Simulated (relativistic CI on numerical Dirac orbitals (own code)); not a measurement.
## Md³²⁺: sensitivity of the levels to the model

Base calculation: Dirac-Coulomb-Breit CI, separate exchange-only KLI orbitals for each configuration, QED by a radiative potential, unscaled Slater integrals.

Configuration list (outside the closed core [Kr] 4d10 4f14): 5s²5p⁶5d, 5s²5p⁶5f, 5s²5p⁵5d², 5s²5p⁶5g, 5s²5p⁶6s, 5s5p⁶5d², 5s²5p⁵5d5f, 5s²5p⁶6p, 5s²5p⁵5d5g, 5s5p⁶5d5f, 5s²5p⁶6d, 5s²5p⁵5d6s, 5s5p⁶5d5g, 5s²5p⁶6f, 5s²5p⁵5d6p, 5s²5p⁶7s, 5s²5p⁶7p, 5s²5p⁶6g, 5s5p⁶5f6s, 5p⁶5d³, 5p⁵5d⁴, 5p⁵5d³5f, 5p⁶5d5f², 5p⁶5f³, 5p⁵5d²5f², 5p⁶5f²5g, 5p⁶5f²6s, 5p⁵5d5f³, 5s5p⁶5f², 5s5p⁵5f³. Double excitations out of closed p, d and f shells are left out; levels of such configurations are missing from the list, as are those of other unlisted configurations, and high levels can miss mixing partners. These lack a partner that the ground configuration has and come out too high: 5s²5p⁵5d5g, 5s²5p⁵5d6s, 5s²5p⁵5d6p, 5s²5p⁶6p, 5s²5p⁶6d.

The lowest level and the first level of each name with at least 55 % of one term (blank where a level has no safe partner in the second run):

| Level | Base (cm⁻¹) | Shift (cm⁻¹) |
| --- | --- | --- |
| 5s²5p⁶5d ²D3/2 | 0 | 0 |
| 5s²5p⁶5d ²D5/2 | 173294 | +32 |
| 5s²5p⁵5d² ⁴D°1/2 | 1030122 | -11382 |
| 5s²5p⁵5d² ⁴G°9/2 | 1199412 | -8182 |
| 5s²5p⁵5d² ²H°11/2 | 1224549 | -7322 |
| 5s²5p⁵5d² ²G°9/2 | 1272610 | -9775 |
| 5s²5p⁵5d² ²F°5/2 | 1318610 | -9759 |
| 5s²5p⁵5d² ⁴G°11/2 | 1372424 | -7449 |
| 5s²5p⁵5d² ²P°1/2 | 1389200 | -9833 |
| 5s²5p⁶5f ²F°5/2 | 1586535 | -4937 |
| 5s²5p⁶5f ²F°7/2 | 1605653 | -4764 |
| 5s²5p⁶6s ²S1/2 | 1816149 |  |
| 5s²5p⁶6p ²P°1/2 | 2147340 |  |
| 5s²5p⁵5d5f ⁴G5/2 | 2471862 |  |

At this charge energies of transitions that change n are usually good to better than 1 %, and those within a shell (Δn = 0) to a few per cent.

(1) One thing was changed in a second run, which moved the levels as shown. Which?
A. P86 correlation estimate
B. Breit term removed
C. configuration mixing switched off
D. only the first 3 configurations
E. QED terms removed

## Answers

(1) D. Only the first 3 configurations. With fewer configurations the levels that remain lose their mixing partners.

LS names give the leading component of a level, which can be under half, so a name can repeat, a term be missing and a line seem to break the LS rules.

Run times: of two timed runs behind this, the shorter took 0.17 s of wall time and the longer 9.4 s, on one thread of Intel Xeon 6975P-C (Granite Rapids). The hosts were shared, so the times are rough.
